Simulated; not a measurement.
Values are calculated unless marked as measured or tabulated.
Si4+, 10 electrons, occupied as [Ne].

Level of theory: non-relativistic Kohn-Sham, r2SCAN, spin-polarised, spherical densities, point nucleus; meta-GGA in the generalised Kohn-Sham scheme (a radial shooting solver on a logarithmic mesh with Libxc functionals).

Energy parts (eV):
total: -7770.942
kinetic: 7761.649
electron-nucleus: -17976.525
Hartree: 2977.126
exchange-correlation: -533.192

Orbitals (lengths in bohr, moments of r in powers of bohr; <r^-3> diverges for s and p1/2):
\begin{tabular}{lrrrr}
orbital & occ. & eigenvalue (eV) & <r^-3> & <r> \\ \hline
1s & 2 & -1847.260 & - & 0.1116 \\
2s & 2 & -195.5203 & - & 0.5644 \\
2p & 6 & -150.4250 & 48.61 & 0.5305 \\
\end{tabular}

The highest occupied level is 2p at -150.43 eV. Summed over all electrons, <r^2> = 2.908 bohr^2, which gives a Langevin (diamagnetic) susceptibility term of -2.3 x 10^-6 cm^3/mol. The electron density at the nucleus is 1760 e/bohr^3. Virial ratio -V/T = 2.00120.

Time and hardware: the calculation behind this took 0.07 s of wall time on one thread (processor not recorded).
